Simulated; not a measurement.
**Nudged elastic band run: CH₄AlClF₂**

input.yaml

```yaml
crystal:
  periodic: [false, false, false]
  atoms:
    - { symbol: Al, position_ang: [-0.072233, -0.115984, 0.093791] }
    - { symbol: Cl, position_ang: [-0.163806, 0.01137, 2.305846] }
    - { symbol: F, position_ang: [1.418405, 0.3866, -0.495847] }
    - { symbol: C, position_ang: [-1.71338, 0.012654, -0.92589] }
    - { symbol: H, position_ang: [-2.552944, -0.521924, -0.435988] }
    - { symbol: H, position_ang: [-2.013897, 1.076111, -1.038518] }
    - { symbol: H, position_ang: [-1.583467, -0.403758, -1.946962] }
    - { symbol: F, position_ang: [0.278015, -2.021496, 0.559486] }
    - { symbol: H, position_ang: [0.225407, -1.719773, 1.514183] }
basis:
  gaussian: { orbitals: def2-SVP }
hamiltonian:
  xc: pbe
  dispersion: d4
neb:
  order_check: false
  images: 7
  f_tol: 0.05
  max_iterations: 60
  final_atoms:
    - { symbol: Al, position_ang: [0.00388725, -0.48281266, -0.17574346] }
    - { symbol: Cl, position_ang: [-0.10640756, 0.05251719, 2.31253917] }
    - { symbol: F, position_ang: [1.45786905, 0.19583889, -0.66613762] }
    - { symbol: C, position_ang: [-1.70463912, -0.02276667, -0.9633666] }
    - { symbol: H, position_ang: [-2.44940733, -0.83534393, -0.83624657] }
    - { symbol: H, position_ang: [-2.11572486, 0.89144113, -0.48597416] }
    - { symbol: H, position_ang: [-1.60177964, 0.18623595, -2.04876674] }
    - { symbol: F, position_ang: [0.22753873, -2.04419152, 0.56409296] }
    - { symbol: H, position_ang: [0.11076347, -1.23711837, 1.92970403] }
  initial_path:
    images:
      - { positions_ang: [[-0.072233, -0.115984, 0.093791], [-0.163806, 0.01137, 2.305846], [1.418405, 0.3866, -0.495847], [-1.71338, 0.012654, -0.92589], [-2.552944, -0.521924, -0.435988], [-2.013897, 1.076111, -1.038518], [-1.583467, -0.403758, -1.946962], [0.278015, -2.021496, 0.559486], [0.225407, -1.719773, 1.514183]] }
      - { positions_ang: [[-0.05430403, -0.08701448, 0.07250928], [-0.12590031, -0.00128701, 2.37646967], [1.43050081, 0.29342781, -0.57928362], [-1.71054627, 0.01285293, -0.94040462], [-2.48032109, -0.62166252, -0.51984963], [-2.08752221, 1.02906341, -0.94588359], [-1.56146578, -0.28258, -1.97832811], [0.22888964, -1.99010766, 0.5715746], [0.18276925, -1.64889249, 1.57329702]] }
      - { positions_ang: [[-0.03637506, -0.05804496, 0.05122756], [-0.08799462, -0.01394402, 2.44709333], [1.44259661, 0.20025563, -0.66272023], [-1.70771255, 0.01305186, -0.95491924], [-2.40769819, -0.72140103, -0.60371126], [-2.16114742, 0.98201582, -0.85324917], [-1.53946456, -0.16140201, -2.00969422], [0.17976427, -1.95871931, 0.5836632], [0.1401315, -1.57801198, 1.63241104]] }
      - { positions_ang: [[-0.01844609, -0.02907544, 0.02994585], [-0.05008892, -0.02660102, 2.517717], [1.45469242, 0.10708344, -0.74615685], [-1.70487882, 0.01325079, -0.96943387], [-2.33507528, -0.82113955, -0.68757288], [-2.23477263, 0.93496823, -0.76061476], [-1.51746333, -0.04022401, -2.04106034], [0.13063891, -1.92733097, 0.5957518], [0.09749375, -1.50713147, 1.69152505]] }
      - { positions_ang: [[-0.00051712, -0.00010592, 0.00866413], [-0.01218323, -0.03925803, 2.58834066], [1.46678822, 0.01391126, -0.82959347], [-1.70204509, 0.01344972, -0.98394849], [-2.26245238, -0.92087806, -0.77143451], [-2.30839783, 0.88792064, -0.66798035], [-1.49546211, 0.08095399, -2.07242645], [0.08151355, -1.89594263, 0.6078404], [0.054856, -1.43625096, 1.75063907]] }
      - { positions_ang: [[0.00058397, -0.12078261, -0.03743777], [-0.03573931, -0.01631423, 2.51939029], [1.46455843, 0.05939316, -0.78872951], [-1.7026936, 0.00439563, -0.97880302], [-2.30919112, -0.89949453, -0.78763753], [-2.26022959, 0.88880076, -0.6224788], [-1.52204149, 0.10727448, -2.06651152], [0.11801984, -1.93300485, 0.59690354], [0.06883287, -1.38646781, 1.79540531]] }
      - { positions_ang: [[0.00168506, -0.24145929, -0.08353967], [-0.05929539, 0.00662958, 2.45043992], [1.46232864, 0.10487507, -0.74786555], [-1.70334211, -0.00465847, -0.97365755], [-2.35592986, -0.878111, -0.80384054], [-2.21206135, 0.88968088, -0.57697726], [-1.54862087, 0.13359497, -2.06059659], [0.15452614, -1.97006708, 0.58596668], [0.08280974, -1.33668467, 1.84017155]] }
      - { positions_ang: [[0.00278616, -0.36213598, -0.12964157], [-0.08285148, 0.02957338, 2.38148954], [1.46009885, 0.15035698, -0.70700158], [-1.70399061, -0.01371257, -0.96851207], [-2.40266859, -0.85672746, -0.82004355], [-2.1638931, 0.890561, -0.53147571], [-1.57520026, 0.15991546, -2.05468166], [0.19103244, -2.0071293, 0.57502982], [0.0967866, -1.28690152, 1.88493779]] }
      - { positions_ang: [[0.00388725, -0.48281266, -0.17574346], [-0.10640756, 0.05251719, 2.31253917], [1.45786905, 0.19583889, -0.66613762], [-1.70463912, -0.02276667, -0.9633666], [-2.44940733, -0.83534393, -0.83624657], [-2.11572486, 0.89144113, -0.48597416], [-1.60177964, 0.18623595, -2.04876674], [0.22753873, -2.04419152, 0.56409296], [0.11076347, -1.23711837, 1.92970403]] }
```

Run as:

```bash
$ dft run input.yaml --threads 2 --pin off --max-ram 3072MiB --backend cpu --events-out ev --progress --plain --runs-dir out
```

Output, in part (warnings, iteration lines, the closing report on the highest movable image, with atoms numbered from 0):

```
NEB end point (image 0): max|allowed force component| = 2.648e-2 eV/Å (the criterion of neb.relax_end_points is 1.000e-2)
NEB end point (image 8): max|allowed force component| = 2.932e-2 eV/Å (the criterion of neb.relax_end_points is 1.000e-2)
NEB iter   1: max|band force component| = 2.365e0 eV/Å  barrier→ = 0.7442 eV  barrier← = 0.6428 eV  Δτ_max = 0.2000 Å  (239 SCF iters)
NEB iter   2: max|band force component| = 1.057e0 eV/Å  barrier→ = 0.2434 eV  barrier← = 0.1420 eV  Δτ_max = 0.1870 Å  (232 SCF iters)
NEB iter   3: max|band force component| = 7.933e-1 eV/Å  barrier→ = 0.1494 eV  barrier← = 0.0480 eV  Δτ_max = 0.1170 Å  (207 SCF iters)
NEB iter   4: max|band force component| = 4.389e-1 eV/Å  barrier→ = 0.1272 eV  barrier← = 0.0259 eV  CI = image 4  Δτ_max = 0.1528 Å  (200 SCF iters)
NEB iter   5: max|band force component| = 3.886e-1 eV/Å  barrier→ = 0.1048 eV  barrier← = 0.0034 eV  CI = image 5  Δτ_max = 0.1982 Å  (201 SCF iters)
NEB iter   6: max|band force component| = 2.686e-1 eV/Å  barrier→ = 0.1100 eV  barrier← = 0.0086 eV  CI = image 7  Δτ_max = 0.1436 Å  (198 SCF iters)
NEB iter   7: max|band force component| = 3.171e-1 eV/Å  barrier→ = 0.1029 eV  barrier← = 0.0015 eV  CI = image 6  Δτ_max = 0.0627 Å  (202 SCF iters)
NEB iter   8: max|band force component| = 2.480e-1 eV/Å  barrier→ = 0.1013 eV  barrier← = -0.0000 eV  CI = image 6  Δτ_max = 0.0722 Å  (199 SCF iters)
NEB iter   9: max|band force component| = 5.511e-1 eV/Å  barrier→ = 0.1047 eV  barrier← = 0.0034 eV  CI = image 7  Δτ_max = 0.0361 Å  (200 SCF iters)
NEB iter  10: max|band force component| = 5.105e-1 eV/Å  barrier→ = 0.1040 eV  barrier← = 0.0027 eV  CI = image 7  Δτ_max = 0.0717 Å  (194 SCF iters)
NEB iter  11: max|band force component| = 3.259e-1 eV/Å  barrier→ = 0.1128 eV  barrier← = 0.0114 eV  CI = image 6  Δτ_max = 0.0720 Å  (201 SCF iters)
NEB iter  12: max|band force component| = 3.637e-1 eV/Å  barrier→ = 0.0973 eV  barrier← = -0.0041 eV  CI = image 7  Δτ_max = 0.1435 Å  (192 SCF iters)
NEB iter  13: max|band force component| = 5.178e-1 eV/Å  barrier→ = 0.1203 eV  barrier← = 0.0190 eV  CI = image 6  Δτ_max = 0.0718 Å  (198 SCF iters)
NEB iter  14: max|band force component| = 4.644e-1 eV/Å  barrier→ = 0.1133 eV  barrier← = 0.0120 eV  CI = image 6  Δτ_max = 0.1462 Å  (197 SCF iters)
NEB iter  15: max|band force component| = 1.797e0 eV/Å  barrier→ = 0.1934 eV  barrier← = 0.0920 eV  CI = image 5  Δτ_max = 0.0718 Å  (209 SCF iters)
NEB iter  16: max|band force component| = 1.300e0 eV/Å  barrier→ = 0.1581 eV  barrier← = 0.0567 eV  CI = image 5  Δτ_max = 0.1430 Å  (199 SCF iters)
NEB iter  17: max|band force component| = 1.095e0 eV/Å  barrier→ = 0.1707 eV  barrier← = 0.0693 eV  CI = image 3  Δτ_max = 0.0720 Å  (208 SCF iters)
NEB iter  18: max|band force component| = 5.944e-1 eV/Å  barrier→ = 0.1209 eV  barrier← = 0.0195 eV  CI = image 3  Δτ_max = 0.1474 Å  (200 SCF iters)
NEB iter  19: max|band force component| = 4.545e-1 eV/Å  barrier→ = 0.1190 eV  barrier← = 0.0177 eV  CI = image 5  Δτ_max = 0.1349 Å  (203 SCF iters)
NEB iter  20: max|band force component| = 2.477e-1 eV/Å  barrier→ = 0.1076 eV  barrier← = 0.0062 eV  CI = image 3  Δτ_max = 0.0578 Å  (200 SCF iters)
NEB iter  21: max|band force component| = 8.438e-2 eV/Å  barrier→ = 0.1001 eV  barrier← = -0.0012 eV  CI = image 3  Δτ_max = 0.0265 Å  (201 SCF iters)
NEB iter  22: max|band force component| = 6.087e-2 eV/Å  barrier→ = 0.0986 eV  barrier← = -0.0027 eV  CI = image 3  Δτ_max = 0.0721 Å  (194 SCF iters)
NEB iter  23: max|band force component| = 1.607e-1 eV/Å  barrier→ = 0.0998 eV  barrier← = -0.0015 eV  CI = image 6  Δτ_max = 0.0364 Å  (187 SCF iters)
NEB iter  24: max|band force component| = 1.189e-1 eV/Å  barrier→ = 0.0987 eV  barrier← = -0.0027 eV  CI = image 3  Δτ_max = 0.0360 Å  (200 SCF iters)
NEB iter  25: max|band force component| = 4.404e-2 eV/Å  barrier→ = 0.0979 eV  barrier← = -0.0035 eV  CI = image 3  Δτ_max = 0.0000 Å  (397 SCF iters)
Total energy: -25633.72280471 eV, -942.0219379116 hartree
Atom 0 at    -0.010349    -0.339430    -0.071882 Å, force     0.000766    -0.009383    -0.011052 eV/Å
Atom 1 at    -0.199437    -0.147127     2.338296 Å, force     0.003709    -0.026801    -0.009026 eV/Å
Atom 2 at     1.436597     0.395555    -0.497829 Å, force     0.001296    -0.002608     0.004499 eV/Å
Atom 3 at    -1.697977    -0.000804    -0.954468 Å, force    -0.012577     0.011039     0.006311 eV/Å
Atom 4 at    -2.529671    -0.568018    -0.489928 Å, force     0.003265     0.000131     0.000730 eV/Å
Atom 5 at    -1.953732     1.078049    -0.909762 Å, force     0.002826    -0.004552    -0.002893 eV/Å
Atom 6 at    -1.647495    -0.284395    -2.026207 Å, force     0.002773    -0.003248    -0.002882 eV/Å
Atom 7 at     0.302758    -2.005595     0.516924 Å, force    -0.002002     0.016815     0.006085 eV/Å
Atom 8 at     0.121406    -1.424434     1.724956 Å, force    -0.000056     0.018608     0.008228 eV/Å
Dipole moment:    -0.377409    -0.081730     0.092292 e Å
```

The run converged. The highest image is an end point: on this band no image between the ends rises above it. Between wells the path still climbs a hump at image 3, 0.10 eV above the well before it. The orbitals stay closed-shell, which can raise the energy where a bond breaks towards radicals; this wasn't checked here.

Final band (atoms are numbered from 1 in the order of the input):

```tsv
image	path coordinate (Å)	energy (kcal/mol)	F8–H9 (Å)	Cl2–H9 (Å)
0	0.00	0.0	1.00	1.94
1	0.22	0.2	1.02	1.85
2	0.43	1.5	1.14	1.63
3	0.65	2.3	1.35	1.45
4	0.88	2.1	1.60	1.36
5	1.12	2.1	1.59	1.36
6	1.35	2.2	1.61	1.36
7	1.59	2.3	1.58	1.37
8	1.82	2.3	1.59	1.36
```

The run took 4.7 min on 2 threads of Arm Neoverse V1, with other jobs on the host, peak memory 0.14 GiB.
